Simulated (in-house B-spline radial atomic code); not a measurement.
Whole-atom quantities along the 52-electron series, configuration [Kr] 4d10 4f6. Computed with an all-electron radial atomic-structure program (B-spline basis): non-relativistic Hartree-Fock, average of the configuration, point nuclei.

For ions that NIST doesn't list, the configuration is carried over from the isoelectronic series.

This level leaves out relativity, spin-orbit splitting included, which matters for heavy ions.

| ion | Z | E/Z² (Eh) | Σ<r²> (bohr²) | n(0)/Z³ (bohr⁻³) | Lamb diamagnetic shielding (ppm) | repulsion over attraction |
| --- | --- | --- | --- | --- | --- | --- |
| Bi31+ | 83 | -2.8474 | 4.8015 | 0.7186 | 9524.34 | 0.1191 |
| Po32+ | 84 | -2.8566 | 4.626 | 0.71891 | 9657.73 | 0.11796 |
| At33+ | 85 | -2.8656 | 4.4603 | 0.71922 | 9791.11 | 0.11685 |
| Rn34+ | 86 | -2.8744 | 4.3038 | 0.71952 | 9924.48 | 0.11575 |
| Fr35+ | 87 | -2.8831 | 4.1556 | 0.71981 | 10057.8 | 0.11466 |
| Ra36+ | 88 | ? | ? | ? | ? | ? |
| Ac37+ | 89 | -2.8999 | 3.882 | 0.72039 | 10324.5 | 0.11255 |
| Th38+ | 90 | -2.9081 | 3.7556 | 0.72066 | 10457.8 | 0.11152 |
| Pa39+ | 91 | ? | ? | ? | ? | ? |
| U40+ | 92 | -2.924 | 3.5211 | 0.72121 | 10724.5 | 0.1095 |
| Np41+ | 93 | ? | ? | ? | ? | ? |
| Pu42+ | 94 | -2.9394 | 3.3085 | 0.72173 | 10991 | 0.10755 |
| Am43+ | 95 | -2.9468 | 3.2095 | 0.72198 | 11124.3 | 0.1066 |
| Cm44+ | 96 | -2.9542 | 3.115 | 0.72223 | 11257.6 | 0.10566 |
| Bk45+ | 97 | -2.9614 | 3.0247 | 0.72248 | 11390.9 | 0.10474 |
| Cf46+ | 98 | -2.9685 | 2.9383 | 0.72272 | 11524.1 | 0.10383 |
| Es47+ | 99 | -2.9754 | 2.8557 | 0.72295 | 11657.4 | 0.10294 |
| Fm48+ | 100 | -2.9823 | 2.7766 | 0.72319 | 11790.6 | 0.10206 |
| Md49+ | 101 | -2.989 | 2.7009 | 0.72342 | 11923.9 | 0.10119 |
| No50+ | 102 | -2.9956 | 2.6282 | 0.72364 | 12057.1 | 0.10034 |
| Lr51+ | 103 | -3.0021 | 2.5585 | 0.72386 | 12190.4 | 0.099502 |
| Rf52+ | 104 | -3.0085 | 2.4916 | 0.72408 | 12323.6 | 0.098676 |
| Db53+ | 105 | -3.0148 | 2.4273 | 0.72429 | 12456.8 | 0.097862 |

Question: Fill in the row of Ra36+.

Answer: E/Z² (Eh): -2.8916; Σ<r²> (bohr²): 4.0152; n(0)/Z³ (bohr⁻³): 0.7201; Lamb diamagnetic shielding (ppm): 10191.2; repulsion over attraction: 0.1136.

Question: Fill in the row of Pa39+.

Answer: E/Z² (Eh): -2.9161; Σ<r²> (bohr²): 3.6354; n(0)/Z³ (bohr⁻³): 0.72094; Lamb diamagnetic shielding (ppm): 10591.1; repulsion over attraction: 0.1105.

Question: Fill in the row of Np41+.

Answer: E/Z² (Eh): -2.9318; Σ<r²> (bohr²): 3.4122; n(0)/Z³ (bohr⁻³): 0.72147; Lamb diamagnetic shielding (ppm): 10857.8; repulsion over attraction: 0.10852.

Question: With what power of Z does the column «Σ<r²> (bohr²)» change over this range?

Answer: A fit of the logarithm of its size against log Z from Z = 83 to 105 has slope -2.90. Unscreened non-relativistic hydrogenic orbitals would give -2.

Cost: 23 timed runs behind this took 0.05 to 0.2 s of wall time each (median 0.08 s), on one thread (processor not recorded).
